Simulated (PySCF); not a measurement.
**$^{29}$Si chemical shifts**

[PySCF 2.14.0 with density-fitted response routines: shieldings: GIAO PBE0/pcSseg-1; coordinates at the GFN2-xTB level; single conformer; non-relativistic; one averaged value for each set of equivalent atoms; no solvent]

Shieldings were converted by a linear fit to measured shifts: $^{29}$Si (scatter 8.9 ppm rms, 25.8 ppm with the 6 outliers that the fit left out vs TMS, solution or neat liquid). Occasional misses reach two or three times the rms, and more in compound classes unlike the fitted ones.

Task: Give the $^{29}$Si shifts of `F[C@H]([SiH3])CCC([SiH3])[SiH3]`, `ClC1=C[Si@@H](C2CC2)C=C[SiH2]1`, `CC#C[Si@@H](Cl)[SiH]1CC=CC1`, `C=C(C)[C@]1(COC)C[SiH2]1`, `O[Si@@H]1C[SiH2]CCN1`.

Result: 
| compound | environment | δ (ppm) |
| --- | --- | --- |
| [F:1][C@H:2]([SiH3:3])[CH2:4][CH2:5][CH:6]([SiH3:7])[SiH3:8] | Si8: silicon bonded to C, 3 H | -61.4 |
| [F:1][C@H:2]([SiH3:3])[CH2:4][CH2:5][CH:6]([SiH3:7])[SiH3:8] | Si7: silicon bonded to C, 3 H | -61.4 |
| [F:1][C@H:2]([SiH3:3])[CH2:4][CH2:5][CH:6]([SiH3:7])[SiH3:8] | Si3: silicon bonded to C, 3 H | -64.5 |
| [Cl:1][C:2]1=[CH:3][Si@@H:4]([CH:5]2[CH2:6][CH2:7]2)[CH:8]=[CH:9][SiH2:10]1 | Si4: silicon bonded to 3 C, H, in a 6-membered ring | -30.5 |
| [Cl:1][C:2]1=[CH:3][Si@@H:4]([CH:5]2[CH2:6][CH2:7]2)[CH:8]=[CH:9][SiH2:10]1 | Si10: silicon bonded to 2 C, 2 H, in a 6-membered ring | -62.4 |
| [CH3:1][C:2]#[C:3][Si@@H:4]([Cl:5])[SiH:6]1[CH2:7][CH:8]=[CH:9][CH2:10]1 | Si6: silicon bonded to 2 C, Si, H, in a 5-membered ring | -35.3 |
| [CH3:1][C:2]#[C:3][Si@@H:4]([Cl:5])[SiH:6]1[CH2:7][CH:8]=[CH:9][CH2:10]1 | Si4: silicon bonded to C, Cl, Si, H | -35.7 |
| C=C(C)[C@]1(COC)C[SiH2]1 | silicon bonded to 2 C, 2 H, in a 3-membered ring | -112.6 |
| [OH:1][Si@@H:2]1[CH2:3][SiH2:4][CH2:5][CH2:6][NH:7]1 | Si2: silicon bonded to C, N, O, H, in a 6-membered ring | -22.8 |
| [OH:1][Si@@H:2]1[CH2:3][SiH2:4][CH2:5][CH2:6][NH:7]1 | Si4: silicon bonded to 2 C, 2 H, in a 6-membered ring | -43.1 |

Task: Order these by $^{29}$Si shift, lowest first.
A. O[SiH2]c1ccoc1
B. C=C(C)[C@]1(OCC)C[SiH2]1
C. COCC/C(C)=C1/C[SiH2]1
D. CC[C@@H]1C[C@]1([SiH3])C(C)=O

Result: C (-126.9 ppm, silicon bonded to 2 C, 2 H, in a 3-membered ring), B (-118.0 ppm, silicon bonded to 2 C, 2 H, in a 3-membered ring), D (-50.3 ppm, silicon bonded to C, 3 H), A (-31.2 ppm, silicon bonded to C, O, 2 H).

Time and hardware: 9 timed runs behind this (PBE0/pcSseg-1 NMR shielding; inputs of 13 to 23 atoms) took 34 s to 2.1 min of wall time each (median 1.7 min), on one thread of various Arm Neoverse and Intel Xeon processors. The hosts were shared with other jobs.
